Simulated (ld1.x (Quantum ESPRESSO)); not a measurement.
What one change does to a pseudopotential (mendelevium (Md), TM semilocal)

```json
{
 "Element": "mendelevium",
 "Generator": "ld1.x (Quantum ESPRESSO) 7.5",
 "Type": "norm-conserving Troullier–Martins (semilocal form)",
 "Functional": "PBE",
 "Relativity": "scalar-relativistic",
 "Frozen core": "[Rn]",
 "Valence charge": "15",
 "Reference configuration": "5f13 6d1 7s1 7p0",
 "Partial waves": "7s (bound): rc 2.70 bohr; 7p (bound, empty): rc 4.20 bohr; 6d (bound): rc 3.40 bohr; 5f (bound): rc 0.85 bohr",
 "Local potential": "the f channel",
 "Core correction": "a·sin(br)/r model core, default radius (core density twice the valence density)"
}
```

All-electron outer shells of the reference configuration (PBE, scalar-relativistic, ld1.x):

```json
{"shell": "6s", "level (eV)": "-62.28", "outermost node (bohr)": "0.65", "outermost maximum (bohr)": "1.12"}
{"shell": "6p", "level (eV)": "-25.55", "outermost node (bohr)": "0.75", "outermost maximum (bohr)": "1.38"}
{"shell": "5f", "level (eV)": "-5.67", "outermost node (bohr)": "0.36", "outermost maximum (bohr)": "0.81"}
{"shell": "7s", "level (eV)": "-4.39", "outermost node (bohr)": "1.47", "outermost maximum (bohr)": "3.15"}
{"shell": "7p", "level (eV)": "-1.11", "outermost node (bohr)": "1.97", "outermost maximum (bohr)": "5.13"}
{"shell": "6d", "level (eV)": "-0.68", "outermost node (bohr)": "0.89", "outermost maximum (bohr)": "2.45"}
```

Change: all radii but the core radius scaled by about 0.83 (s 2.24, p 3.46, d 2.80, f 0.70 bohr).

Cutoffs: the cutoffs (Ry, on a coarse ladder) from which the occupation-weighted sum of valence levels, in a spherical-Bessel basis at the reference potential, stays within 10 and 1 mRy of its value at 400 Ry; they do not see the model core or the augmentation charge, which bear on the density cutoff. Errors are all-electron minus pseudo energies relative to the spin-unpolarised reference configuration.

Problem. What does the change do?

Solution. Of the 7 tests that both files solve, the error grows in 0 and shrinks in 4 by more than 15 % and 0.3 meV (median size 7.6 → 5.0 meV); neither file shows a bound ghost. Less of the atom is replaced, so other configurations are described better. A semilocal file is local in each channel, so a ghost entry of none says nothing of the separable form that plane-wave codes build from it.

```csv
quantity,base,changed
"cutoffs, loose and tight","300 Ry, over 300 Ry",not determined
bound ghosts,none,none
"error for 5f13 6d0 7s2 7p0, meV [ΔE -3.70 eV]",+1.7,+1.7
"error for 5f13 6d0 7s1 7p0, meV [ΔE 3.11 eV]",-4.5,-2.8
"error for 5f13 6d0 7s0 7p0, meV [ΔE 15.89 eV]",-72,-71
"error for 5f13 6d1 7s0 7p0, meV [ΔE 6.73 eV]",-7.6,-5.0
"error for 5f12 6d1 7s1 7p0, meV [ΔE 11.08 eV]",-413,-199
"error for 5f13 6d0.5 7s1.5 7p0, meV [ΔE -1.85 eV]",+1.5,+1.6
"error for 5f12 6d1 7s2 7p0, meV [ΔE 3.35 eV]",-432,-173
```

Time and hardware: of two timed runs behind this, the shorter took 2.5 s of wall time and the longer 2.6 s, on one thread (processor not recorded).
